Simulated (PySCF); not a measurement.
## `CC#CC[SiH2][SiH2]C`: 4 charge schemes on one density

Species: C5H12Si2.
Geometry (GFN2-xTB, Å), atoms numbered from 1 in this order:
```
atom  x, y, z in Å
C1     2.6541    0.1147    1.5408
C2     1.6683   -0.6457    0.7994
C3     0.8543   -1.2827    0.1913
C4    -0.1172   -2.0290   -0.5715
Si5   -0.8889   -0.9530   -1.9623
Si6   -2.0687    0.8150   -1.0460
C7    -0.9111    2.0232   -0.1457
H8     2.3603    1.1640    1.5922
H9     3.6241    0.0470    1.0475
H10    2.7495   -0.2745    2.5551
H11   -0.9015   -2.3874    0.1004
H12    0.3709   -2.9083   -0.9981
H13   -1.7263   -1.8729   -2.7508
H14    0.2183   -0.5593   -2.8476
H15   -3.0800    0.3731   -0.0705
H16   -2.8100    1.5727   -2.0669
H17   -0.3518    1.5142    0.6343
H18   -0.1908    2.4617   -0.8310
H19   -1.4631    2.8363    0.3171
```

Density: PBE0/pcSseg-1 (PySCF); schemes: Mulliken, IAO, Hirshfeld and ESP-fitted. The structure is a single GFN2-xTB conformer in the gas phase; no vibrational or solvent corrections.

Question: Atoms with like bonding are taken together and averaged. Do the Mulliken, IAO, Hirshfeld and ESP-fitted schemes agree on where the charge is highest?

Answer: The schemes don't all agree: Mulliken Si5 (+0.355); IAO Si5 (+0.464); Hirshfeld Si5 (+0.253); ESP-fitted Si6 (+0.386).

Question: At which atom do the 4 schemes differ most?

Answer: At C7: from -0.697 (IAO) to -0.211 e (Hirshfeld), 0.486 e apart.

Question: What partial charge does each atom carry?

Answer: In e; atoms taken as equivalent share a row and are averaged (×n: the atom named and its like, n in all):

```csv
atom,environment,Mulliken,IAO,Hirshfeld,ESP-fitted
C1,propargylic carbon,-0.191,-0.432,-0.099,-0.443
C2,alkyne carbon,-0.299,-0.077,-0.062,+0.060
C3,alkyne carbon,-0.086,-0.076,-0.067,-0.235
C4,sp3 carbon bound to silicon,-0.472,-0.532,-0.142,-0.213
Si5,SiH2 silicon,+0.355,+0.464,+0.253,+0.182
Si6,SiH2 silicon,+0.325,+0.462,+0.252,+0.386
C7,Si-methyl carbon,-0.621,-0.697,-0.211,-0.425
H8/H9/H10,methyl hydrogen,+0.144,+0.167,+0.057,+0.156
H11/H12,methylene hydrogen,+0.172,+0.172,+0.054,+0.133
H13/H14,Si–H hydrogen,-0.055,-0.105,-0.079,-0.073
H15/H16,Si–H hydrogen,-0.061,-0.109,-0.081,-0.119
H17/H18/H19,methyl hydrogen,+0.148,+0.157,+0.039,+0.112
```

Mean size of the charges over all atoms: IAO 0.236 e, Mulliken 0.200 e, ESP-fitted 0.179 e, Hirshfeld 0.095 e. Each set sums to the total charge, 0, to within 0.001 e. The Hirshfeld scheme divides the density at each point in proportion to the densities of the neutral, spherically averaged free atoms.

Some averages cover members that differ in this geometry: H13/H14, ESP-fitted -0.097 to -0.049; H17/H18/H19, Mulliken +0.139 to +0.164 e.

Question: How closely do the schemes follow one another over all atoms?

Answer: Correlation coefficient and root-mean-square difference: Mulliken with IAO 0.96, 0.092 e; IAO with Hirshfeld 0.93, 0.192 e; IAO with ESP-fitted 0.92, 0.129 e; Mulliken with Hirshfeld 0.90, 0.153 e; Hirshfeld with ESP-fitted 0.87, 0.125 e; Mulliken with ESP-fitted 0.83, 0.139 e.

Question: Sum the charges by element.

Answer: 
```
element  atoms  Mulliken     IAO  Hirshfeld  ESP-fitted
      C      5    -1.668  -1.814     -0.581      -1.256
     Si      2    +0.679  +0.926     +0.504      +0.569
      H     12    +0.988  +0.888     +0.076      +0.687
```

Question: How many electrons does the Hirshfeld scheme count on C4?

Answer: Z − q = 6 − (-0.142) = 6.142.

These values come from a run that also computed NMR shieldings. Hardware: an Arm Neoverse N1 with one thread, on a shared host. Cost: 76 s (with the writing of density and orbital grids), 0.86 GiB resident at most.
